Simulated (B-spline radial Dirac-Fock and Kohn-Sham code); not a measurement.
Form factor and incoherent scattering function of Cm

System: neutral curium, 1s2 2s2 2p6 3s2 3p6 3d10 4s2 4p6 4d10 4f14 5s2 5p6 5d10 5f8 6s2 6p6 7s2 (an excited configuration).

Model: Dirac-Fock densities. Program: a radial B-spline solver. f₀ is the Fourier transform of the spherical electron density, S the Waller-Hartree incoherent function, and s = sin θ/λ.

| s (Å⁻¹) | f₀ | S |
| --- | --- | --- |
| 0 | 96.000 | 0.000 |
| 0.07 | 92.951 | 3.630 |
| 0.08 | 92.178 | 4.359 |
| 0.1 | 90.523 | 5.790 |
| 0.13 | 87.880 | 7.885 |
| 0.16 | 85.129 | 9.922 |
| 0.2 | 81.369 | 12.469 |
| 0.25 | 76.673 | 15.374 |
| 0.31 | 71.312 | 18.636 |
| 0.39 | 64.962 | 22.709 |
| 0.48 | 58.950 | 26.803 |
| 0.6 | 52.383 | 31.650 |
| 0.75 | 45.777 | 37.096 |
| 0.94 | 39.196 | 43.152 |
| 1.17 | 33.034 | 49.319 |
| 1.46 | 26.924 | 55.206 |
| 1.83 | 21.007 | 60.820 |
| 2.28 | 16.450 | 66.471 |
| 2.84 | 13.478 | 72.313 |
| 3.55 | 11.002 | 77.719 |
| 4.43 | 8.295 | 82.039 |
| 5.53 | 6.043 | 85.578 |
| 6.9 | 4.778 | 88.506 |

f₀ starts at the number of electrons, 96, and has fallen to half at s ≈ 0.70 Å⁻¹. The sum of ⟨r²⟩ over the electrons is 99.23 bohr². It fixes the forward electron scattering factor, f_e(0) = (a₀/3)Σ⟨r²⟩ = 17.504 Å.

Values without a named source are computed, but for edge energies of neutral atoms, which are taken from tables.
